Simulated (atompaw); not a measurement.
## Pseudopotential generation for curium (Cm): PAW (atompaw), PBE, scalar-relativistic.

- Element: curium (Cm)
- Generator: atompaw 4.2.0.5
- Type: PAW
- Functional: PBE
- Relativity: scalar-relativistic
- Frozen core: [Xe] 4f14 5d10
- Valence charge: 18
- Reference configuration: 5f7 6s2 6p6 6d1 7s2 7p0
- Partial waves: 6s (bound): rc 2.55 bohr; 7s (bound): rc 3.00 bohr; 6p (bound): rc 2.20 bohr; 7p (bound, empty): rc 2.60 bohr; 6d (bound): rc 3.00 bohr; 6d channel at 0.25 Ry: rc 3.00 bohr; 5f (bound): rc 1.30 bohr; 5f channel at 1.05 Ry: rc 1.30 bohr
- Local potential: ultrasoft scheme with l = 4 at 0 Ry, radius 2.60 bohr
- Core correction: smooth core density matched at 2.45 bohr
- Augmentation charge: besselshape compensation charge, radius 2.35 bohr; PAW radius 3.00 bohr; waves and projectors: custom polynom vanderbiltortho

All-electron outer shells of the reference configuration (PBE, scalar-relativistic, ld1.x):

| shell | level (eV) | outermost node (bohr) | outermost maximum (bohr) |
| --- | --- | --- | --- |
| 5p | -247.49 | 0.38 | 0.65 |
| 5d | -121.04 | 0.40 | 0.73 |
| 6s | -56.05 | 0.72 | 1.23 |
| 6p | -25.95 | 0.82 | 1.49 |
| 5f | -6.80 | 0.40 | 0.91 |
| 7s | -4.53 | 1.60 | 3.23 |
| 6d | -2.01 | 0.98 | 2.25 |
| 7p | -1.11 | 2.06 | 4.82 |

(1) Estimate the cutoffs (Ry, on a coarse ladder) from which the occupation-weighted sum of valence levels, in a spherical-Bessel basis at the reference potential, stays within 10 and 1 mRy of its value at 400 Ry.

(2) Does the potential have ghost states?

(3) Is the overlap operator S = 1 + Σ q|β⟩⟨β| positive definite (Bessel basis up to 400 Ry)?

(4) Which valence shell sets the plane-wave cutoff?

## Answers

(1) 110 Ry and 180 Ry.

(2) No extra level below or beside the all-electron valence levels (s, p, d, f tested).

(3) Yes: its lowest eigenvalue is 0.52 (p channel).

(4) 5f: its level needs 120 Ry to come within 1 mRy, against 15 Ry for 6p.

Time and hardware: the atompaw run behind this took 11 s on one thread (processor not recorded).
